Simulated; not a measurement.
Reaction (cleavage of the B–B bond): `CBBC` + `BNC` → `BN(C)BC` + `BC`

Isolated molecules relaxed with PBE0-D4/def2-TZVP; ΔE leaves out vibrations. CBS: MP2 limit from def2 TZ/QZ plus the TZ coupled-cluster correction, frozen cores. This one scheme is used for every species. DFT in def2-TZVPP. B3LYP here is the variant with VWN-RPA as its local correlation; programs differ in this. One conformer a species, not always the lowest.

```csv
level,ΔE (kJ/mol),difference from CCSD(T)/CBS
PBE-D4,-88.7,19.9
r2SCAN-D4,-97.0,11.6
PBE0-D4,-95.9,12.7
B3LYP-D4,-101.5,7.1
ωB97X-V,-102.8,5.8
ωB97M-V,-107.1,1.5
B2PLYP,-105.2,3.4
PBE,-85.2,23.4
MP2/def2-TZVPP,-118.1,-9.5
SCS-MP2/def2-TZVPP,-116.2,-7.6
CCSD/def2-TZVPP,-109.0,-0.4
CCSD(T)/def2-TZVPP,-110.0,-1.4
HF/def2-QZVPP,-112.2,-3.6
MP2/def2-QZVPP,-117.4,-8.8
SCS-MP2/def2-QZVPP,-115.5,-6.9
MP2/CBS(def2),-116.7,-8.1
CCSD(T)/CBS,-108.6,0
```

Largest T1 diagnostic among the species: 0.012.

The D4 term adds −5.6 kJ/mol with B3LYP and −2.9 kJ/mol with PBE0; it sums over pairs of atoms, weighted by their polarisabilities, and B3LYP, whose exchange is more repulsive, gets the larger term. From PBE to PBE0 (25 % exact exchange), in def2-TZVPP and without D4, ΔE moves by −7.7 kJ/mol.

CCSD(T)/CBS has its own doubt, a few kJ/mol and more with outer-core shells, so smaller differences from it don't rank the levels.

Wall times of runs on species here (7 to 14 atoms): PBE0-D4/def2-TZVPP single point (4 runs), 0.85 to 3.1 s each; B3LYP-D4/def2-TZVPP single point (4 runs), 1.1 to 5.5 s each; wB97M-V/def2-TZVPP single point (4 runs), 3 to 14 s each; CCSD(T)/def2-TZVPP single point (4 runs), 7 s to 7 min each. They ran on 2 to 4 threads of Arm Neoverse V1 or Arm Neoverse V2 (where recorded). Some hosts were shared with other jobs. The program was a development build.
